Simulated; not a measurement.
Someone proposes this structure and relaxes it. Sb5, start arrangement: trigonal bipyramid.

```xyz
5

Sb     1.6594     0.0000     0.0000
Sb    -0.8297     1.4371     0.0000
Sb    -0.8297    -1.4371     0.0000
Sb     0.0000     0.0000     2.3568
Sb     0.0000     0.0000    -2.3568
```
Charge 0, spin multiplicity 2.

Q: Describe the outcome of relaxing it with B3LYP (VWN5)-D3(BJ)/def2-TZVP with def2 ECPs, unrestricted as run.

A: After 10 energy evaluations the energy has fallen by 25.5 kcal/mol and the atoms rearrange to a network that is three-dimensional, 8 bonds (4 Sb with 3 neighbours, 1 Sb with 4 neighbours), SMILES [Sb]12[Sb]3[Sb]4[Sb]1[Sb]234. Against the start: No longer counted as bonds: Sb2–Sb3 (2.87 → 4.08 Å). The end point (C4v): minimum.

Final geometry:
```xyz
5

Sb     1.7008     0.0000     0.0000
Sb    -0.4252     2.0404     0.0000
Sb    -0.4252    -2.0404     0.0000
Sb    -0.4253     0.0000     2.0405
Sb    -0.4253     0.0000    -2.0405
```

At the end point <S²> = 0.77. Spin–orbit coupling is left out, which matters for heavy atoms. The multiplicity was held at 2; other spin states were not compared, and one may lie lower. Bonds are judged by distance (1.2 times the sum of covalent radii, 1.32 for bridging hydrogen, 1.5 where pieces are held stiffly; atoms across a flat four-ring of two O, N, S or halogen bridges, and doubly bridged s-block atoms, are not joined).
